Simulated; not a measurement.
Question: These are the eigenvalues of the occupied orbitals of an atom or ion with whole-number occupations (hartree). All-electron calculation, Dirac Kohn-Sham, PBEsol, spin-unpolarised, spherical densities, point nucleus. Program: a radial shooting solver on a logarithmic mesh with Libxc functionals.

| orbital | eigenvalue |
|---|---|
| 1s1/2 | -4369.385 |
| 2s1/2 | -819.2528 |
| 2p1/2 | -790.0664 |
| 2p3/2 | -641.5948 |
| 3s1/2 | -207.4211 |
| 3p1/2 | -194.1964 |
| 3p3/2 | -159.8884 |
| 3d3/2 | -139.1111 |
| 3d5/2 | -132.1949 |
| 4s1/2 | -53.08475 |
| 4p1/2 | -47.11771 |
| 4p3/2 | -38.12082 |
| 4d3/2 | -28.66751 |
| 4d5/2 | -27.01943 |
| 4f5/2 | -14.58511 |
| 4f7/2 | -14.15158 |
| 5s1/2 | -11.75432 |
| 5p1/2 | -9.42088 |
| 5p3/2 | -7.26031 |
| 5d3/2 | -3.85786 |
| 5d5/2 | -3.53770 |
| 6s1/2 | -1.70897 |
| 6p1/2 | -1.04304 |
| 6p3/2 | -0.70599 |
| 7s1/2 | -0.13554 |
| 6d3/2 | -0.05467 |
| 5f5/2 | -0.05082 |
| 6d5/2 | -0.04102 |
| 5f7/2 | -0.01896 |

Which element is it, and in what charge state? The configuration may be excited. Open shells, if any, are shared by 2j + 1.

Answer: Z = 93, neptunium, charge 0: Np in [Rn] 5f5 6d1 7s1. The list shows which subshells hold electrons but not how many an open one holds; the 1s level, -4369.4 hartree, gives Z - s = 93.5 by -(Z - s)^2/2, which with screening and relativity narrows Z to a few neighbours, and the depths of the outer levels then fix element, charge and occupations together.

Time and hardware: the calculation behind this needed 0.55 s of wall time on one thread (processor not recorded).
